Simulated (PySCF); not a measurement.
**Spin–spin couplings to the heavy atom in SMILES O=C=CCI, C3H3IO**

Geometry:
| atom | x (Å) | y (Å) | z (Å) |
| --- | --- | --- | --- |
| O1 | 2.595 | 0.515 | 0.560 |
| C2 | 1.598 | 0.083 | 0.158 |
| C3 | 0.464 | -0.433 | -0.288 |
| C4 | -0.860 | -0.040 | 0.225 |
| I5 | -1.923 | 1.424 | -1.045 |
| H6 | 0.559 | -1.127 | -1.128 |
| H7 | -0.822 | 0.443 | 1.208 |
| H8 | -1.556 | -0.885 | 0.257 |

Method: indirect couplings at PBE0/pcJ-1 (dyall-v2z on I), gas phase, Gaussian nuclear model, structure from PBE0-D3(BJ)/def2-SVP; PySCF 2.14 with density-fitted X2C routines.

Non-relativistic values:
| coupling | atoms | J (Hz) |
| --- | --- | --- |
| 1J(127I,13C) | I5 – C4 | -56.4 |
| 2J(127I,13C) | I5 – C3 | 5.1 |
| 2J(127I,1H) | I5 – H7/H8 | 22.3 |
| 3J(127I,13C) | I5 – C2 | 2.5 |
| 3J(127I,1H) | I5 – H6 | -0.1 |
| 4J(127I,17O) | I5 – O1 | -7.0 |

Question: What do two-component X2C with spin–orbit coupling give?

Answer: 
| coupling | atoms | with spin–orbit (Hz) |
| --- | --- | --- |
| 1J(127I,13C) | I5 – C4 | -53.4 |
| 2J(127I,13C) | I5 – C3 | 3.7 |
| 2J(127I,1H) | I5 – H7/H8 | 25.3 |
| 3J(127I,13C) | I5 – C2 | 0.6 |
| 3J(127I,1H) | I5 – H6 | -0.7 |
| 4J(127I,17O) | I5 – O1 | -6.0 |

The largest listed coupling, 1J(127I,13C), ends at 0.95 times its non-relativistic value. Equivalent partners are averaged, as under fast rotation. Couplings to strongly quadrupolar nuclei (127I) are seldom resolved in solution.

Run times: of two timed runs behind this (PBE0/pcJ-1 I:dyall-v2z indirect spin-spin coupling; inputs of 8 atoms), the shorter took 90 s of wall time and the longer 2 min, on one thread of Intel Xeon Platinum 8488C. The hosts were shared, so the times are rough.
